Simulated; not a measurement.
One start relaxed at several levels (unnamed code in def2-TZVPD; correlated levels with the program's default frozen cores; the program runs unrestricted): BH2 (charge -1), multiplicity 3.

```xyz
3

B     -0.0141     0.4555     0.0017
H     -0.9632    -0.2537    -0.0021
H      0.9773    -0.2018     0.0004
```
Charge -1, spin multiplicity 3.

MP2 started from a stationary point reached with r2SCANh/def2-TZVPD; CCSD(T) started from a stationary point reached with r2SCANh/def2-TZVPD. Bonds are judged by distance (1.2 times the sum of covalent radii, 1.32 for bridging hydrogen, 1.5 where pieces are held stiffly; atoms across a flat four-ring of two O, N, S or halogen bridges, and doubly bridged s-block atoms, are not joined).

The multiplicity alone is fixed; the levels may sit in different spatial states.

| level | first stationary point | lowering from it (kcal/mol) | final structure | point group | B–H bonds (Å) | lowest mode (cm⁻¹) | rough cost (core-s, shared machine) |
|---|---|---|---|---|---|---|---|
| r2SCANh | minimum | 0.0 | same bonds | C2v | 1.209 | 927 | 10 |
| CAM-B3LYP | minimum | 0.0 | same bonds | C2v | 1.204 | 949 | 10 |
| MP2 | minimum | 0.0 | same bonds | C2v | 1.207 | 984 | 8 (from a pre-relaxed start) |
| CCSD(T) | minimum | 0.0 | same bonds | C2v | … | … | 50 (from a pre-relaxed start) |

Task: Estimate the withheld CCSD(T) entries.

Result: 
- CCSD(T), B–H bonds (Å): 1.212
- CCSD(T), lowest mode (cm⁻¹): 961

r2SCANh, MP2: No other multiplicity that converged ends lower.
r2SCANh: At the end point <S²> = 2.01.
CAM-B3LYP: At this level the state lies 1.30 kcal/mol above the end found at multiplicity 1, a state with doubts of its own.
CAM-B3LYP: At the end point <S²> = 2.00.
MP2, CCSD(T): At the end point <S²> of the reference = 2.01.
CCSD(T): At this level the state lies 0.55 kcal/mol above the end found at multiplicity 1.
